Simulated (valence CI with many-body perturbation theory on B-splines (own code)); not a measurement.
**Rn3+: electric-dipole lines**

Calculated by valence CI with perturbative core correlation (CI+MBPT): five valence electrons over a frozen Dirac-Fock core [Xe] 4f14 5d10, a basis of 9 s, 9 p, 8 d, 6 f, 3 g, 1 h functions for each j, with the one-electron correlation potential Σ1 (screened to all orders), the two-electron term Σ2, the three-electron term Σ3, Breit, model QED; selected single and double excitations, second order for the rest, scaled by the run's own slope (own B-spline code, finite nucleus).

No measured spectrum was set against this ion. As an estimate, levels hold to about 250 cm⁻¹ or 0.2 % of their energy and the worst to 1 %, as in measured heavy ions of charge 2 to 7; those with d or f electrons hold less well. Core correlation moves these levels by up to 12000 cm⁻¹, and in measured spectra 5 to 20 % of such shifts remained as error; rates that hang on mixing are uncertain with them. Among the levels kept, up to 850 cm⁻¹ of a level comes from second order outside the variational space, and about a tenth of that is noise between levels of different J, which matters for small intervals.

Lines 151 to 200 of 215 in falling wavelength, among levels below 24.724 eV, chosen from the strongest by gf and those to the six lowest levels. Wavelengths and rates use the calculated energies, so an error of 300 cm⁻¹ moves a line at 826.1 Å by 0.25 % and its rate by three times that or more. Electric multipoles are in the length gauge, E1 and E2 with the static RPA response of the core. Weak lines are less certain than strong ones. Lines between different terms over intervals too small for the method are left out, as are lines whose strength nearly cancels. The highest levels of a list are the least certain.

Levels are named by their leading jj configuration (3d3/2^4 stands for four electrons in 3d with j = 3/2), which in mixed levels can hold well under half, so a name can repeat and another be missing. Letters in brackets count levels of one name in rising energy.

```
λ vac (Å)                               Upper                       Lower   A (s⁻¹)  S (a.u.) with core polarisation  S without
    826.1  (6s^2 6p1/2 6p3/2 6d5/2) J=5/2 [a]  (6s^2 6p1/2 6p3/2^2) J=5/2  8.56e+08                         1.43e+00   1.47e+00
    825.0  (6s^2 6p1/2 6p3/2 6d3/2) J=5/2 [a]  (6s^2 6p1/2 6p3/2^2) J=3/2  1.12e+07                         1.87e-02   2.34e-02
    819.7  (6s^2 6p1/2 6p3/2 6d3/2) J=1/2 [a]  (6s^2 6p1/2 6p3/2^2) J=3/2  3.72e+08                         2.02e-01   1.99e-01
    819.5  (6s^2 6p1/2 6p3/2 6d3/2) J=3/2 [a]  (6s^2 6p1/2 6p3/2^2) J=3/2  4.76e+06                         5.17e-03   7.00e-03
    818.7      (6s^2 6p1/2^2 6d5/2) J=5/2 [a]  (6s^2 6p1/2^2 6p3/2) J=3/2  8.19e+08                         1.33e+00   1.38e+00
    816.1     (6s^2 6p1/2 6p3/2 7s) J=3/2 [a]  (6s^2 6p1/2 6p3/2^2) J=5/2  1.79e+08                         1.92e-01   1.81e-01
    810.3  (6s^2 6p1/2 6p3/2 6d5/2) J=3/2 [a]  (6s^2 6p1/2 6p3/2^2) J=3/2  9.13e+08                         9.59e-01   9.28e-01
    808.0  (6s^2 6p1/2 6p3/2 6d3/2) J=3/2 [b]  (6s^2 6p1/2 6p3/2^2) J=1/2  3.33e+07                         3.47e-02   3.94e-02
    804.5  (6s^2 6p1/2 6p3/2 6d3/2) J=1/2 [b]  (6s^2 6p1/2 6p3/2^2) J=1/2  8.48e+08                         4.36e-01   4.13e-01
    794.5        (6s 6p1/2 6p3/2^3) J=3/2 [a]  (6s^2 6p1/2 6p3/2^2) J=1/2  1.49e+09                         1.47e+00   1.51e+00
    788.7             (6s^2 6p1/2^2 7s) J=1/2  (6s^2 6p1/2^2 6p3/2) J=3/2  3.47e+09                         1.68e+00   1.60e+00
    788.4     (6s^2 6p1/2 6p3/2 7s) J=3/2 [b]  (6s^2 6p1/2 6p3/2^2) J=5/2  8.54e+08                         8.26e-01   7.12e-01
    785.5         (6s^2 6p1/2 6p3/2 7s) J=5/2  (6s^2 6p1/2 6p3/2^2) J=5/2  1.43e+09                         2.06e+00   2.02e+00
    783.0      (6s^2 6p1/2 6p3/2 6d5/2) J=1/2  (6s^2 6p1/2 6p3/2^2) J=1/2  2.08e+09                         9.86e-01   1.12e+00
    782.6  (6s^2 6p1/2 6p3/2 6d5/2) J=5/2 [a]  (6s^2 6p1/2 6p3/2^2) J=3/2  6.52e+08                         9.26e-01   1.08e+00
    776.9  (6s^2 6p1/2 6p3/2 6d3/2) J=5/2 [b]  (6s^2 6p1/2 6p3/2^2) J=5/2  1.14e+06                         1.59e-03   6.59e-04
    773.6     (6s^2 6p1/2 6p3/2 7s) J=3/2 [a]  (6s^2 6p1/2 6p3/2^2) J=3/2  7.63e+08                         6.97e-01   6.54e-01
    772.5         (6s^2 6p1/2 6p3/2 7s) J=1/2  (6s^2 6p1/2 6p3/2^2) J=3/2  1.85e+09                         8.42e-01   7.44e-01
    756.5  (6s^2 6p1/2 6p3/2 6d5/2) J=3/2 [b]  (6s^2 6p1/2 6p3/2^2) J=1/2  4.63e+09                         3.96e+00   4.61e+00
    751.9      (6s^2 6p1/2^2 6d5/2) J=5/2 [b]  (6s^2 6p1/2^2 6p3/2) J=3/2  2.90e+09                         3.65e+00   4.58e+00
    748.7     (6s^2 6p1/2 6p3/2 7s) J=3/2 [b]  (6s^2 6p1/2 6p3/2^2) J=3/2  8.61e+07                         7.13e-02   3.96e-02
    748.0  (6s^2 6p1/2 6p3/2 6d3/2) J=3/2 [b]  (6s^2 6p1/2 6p3/2^2) J=5/2  1.75e+08                         1.45e-01   1.17e-01
    746.1         (6s^2 6p1/2 6p3/2 7s) J=5/2  (6s^2 6p1/2 6p3/2^2) J=3/2  9.04e+07                         1.11e-01   1.74e-01
    745.6  (6s^2 6p1/2 6p3/2 6d5/2) J=7/2 [b]  (6s^2 6p1/2 6p3/2^2) J=5/2  7.15e+09                         1.17e+01   1.38e+01
    739.4  (6s^2 6p1/2 6p3/2 6d5/2) J=5/2 [b]  (6s^2 6p1/2 6p3/2^2) J=5/2  8.32e+07                         9.96e-02   9.83e-02
    738.4  (6s^2 6p1/2 6p3/2 6d3/2) J=5/2 [b]  (6s^2 6p1/2 6p3/2^2) J=3/2  1.30e+09                         1.54e+00   1.87e+00
    736.4        (6s 6p1/2 6p3/2^3) J=3/2 [a]  (6s^2 6p1/2 6p3/2^2) J=5/2  9.23e+08                         7.28e-01   7.24e-01
    712.2  (6s^2 6p1/2 6p3/2 6d3/2) J=3/2 [b]  (6s^2 6p1/2 6p3/2^2) J=3/2  1.79e+08                         1.28e-01   1.60e-01
    709.4  (6s^2 6p1/2 6p3/2 6d3/2) J=1/2 [b]  (6s^2 6p1/2 6p3/2^2) J=3/2  7.77e+08                         2.74e-01   3.01e-01
    704.9          (6s 6p1/2^2 6p3/2^2) J=3/2  (6s^2 6p1/2^2 6p3/2) J=3/2  4.91e+08                         3.39e-01   5.55e-01
    704.4  (6s^2 6p1/2 6p3/2 6d5/2) J=5/2 [b]  (6s^2 6p1/2 6p3/2^2) J=3/2  9.33e+09                         9.66e+00   1.16e+01
    703.7  (6s^2 6p1/2 6p3/2 6d5/2) J=3/2 [b]  (6s^2 6p1/2 6p3/2^2) J=5/2  2.31e+09                         1.59e+00   1.81e+00
    701.7        (6s 6p1/2 6p3/2^3) J=3/2 [a]  (6s^2 6p1/2 6p3/2^2) J=3/2  4.28e+09                         2.92e+00   3.63e+00
    696.9          (6s 6p1/2^2 6p3/2^2) J=1/2  (6s^2 6p1/2^2 6p3/2) J=3/2  6.34e+08                         2.12e-01   3.05e-01
    692.7      (6s^2 6p1/2 6p3/2 6d5/2) J=1/2  (6s^2 6p1/2 6p3/2^2) J=3/2  3.91e+09                         1.28e+00   1.55e+00
    691.6            (6s 6p1/2 6p3/2^3) J=5/2  (6s^2 6p1/2 6p3/2^2) J=5/2  5.78e+09                         5.66e+00   7.33e+00
    690.7        (6s 6p1/2 6p3/2^3) J=3/2 [b]  (6s^2 6p1/2 6p3/2^2) J=1/2  9.23e+07                         6.00e-02   1.05e-01
    685.4          (6s^2 6p3/2^2 6d3/2) J=1/2  (6s^2 6p1/2 6p3/2^2) J=1/2  1.03e+10                         3.27e+00   4.20e+00
    671.9  (6s^2 6p1/2 6p3/2 6d5/2) J=3/2 [b]  (6s^2 6p1/2 6p3/2^2) J=3/2  9.15e+08                         5.48e-01   7.90e-01
    660.9          (6s^2 6p3/2^2 6d5/2) J=1/2  (6s^2 6p1/2 6p3/2^2) J=1/2  3.21e+08                         9.14e-02   8.88e-02
    660.9            (6s 6p1/2 6p3/2^3) J=5/2  (6s^2 6p1/2 6p3/2^2) J=3/2  3.25e+09                         2.78e+00   3.34e+00
    659.7  (6s^2 6p1/2 6p3/2 6d3/2) J=5/2 [a]  (6s^2 6p1/2^2 6p3/2) J=3/2  2.76e+08                         2.35e-01   2.79e-01
    656.3  (6s^2 6p1/2 6p3/2 6d3/2) J=1/2 [a]  (6s^2 6p1/2^2 6p3/2) J=3/2  2.08e+08                         5.80e-02   7.88e-02
    656.2  (6s^2 6p1/2 6p3/2 6d3/2) J=3/2 [a]  (6s^2 6p1/2^2 6p3/2) J=3/2  2.92e+08                         1.63e-01   2.50e-01
    650.3  (6s^2 6p1/2 6p3/2 6d5/2) J=3/2 [a]  (6s^2 6p1/2^2 6p3/2) J=3/2  5.09e+08                         2.76e-01   3.21e-01
    646.4        (6s 6p1/2 6p3/2^3) J=3/2 [b]  (6s^2 6p1/2 6p3/2^2) J=5/2  6.36e+09                         3.39e+00   4.72e+00
    632.3  (6s^2 6p1/2 6p3/2 6d5/2) J=5/2 [a]  (6s^2 6p1/2^2 6p3/2) J=3/2  8.70e+08                         6.51e-01   7.58e-01
    630.0          (6s^2 6p3/2^2 6d5/2) J=7/2  (6s^2 6p1/2 6p3/2^2) J=5/2  3.84e+08                         3.79e-01   4.58e-01
    626.4     (6s^2 6p1/2 6p3/2 7s) J=3/2 [a]  (6s^2 6p1/2^2 6p3/2) J=3/2  1.04e+09                         5.06e-01   4.70e-01
    619.5        (6s 6p1/2 6p3/2^3) J=3/2 [b]  (6s^2 6p1/2 6p3/2^2) J=3/2  6.14e+09                         2.88e+00   3.72e+00
```

The run behind this took 15 min (wall time) on one thread of Intel Xeon at 2.3 GHz. The host was shared with other jobs.
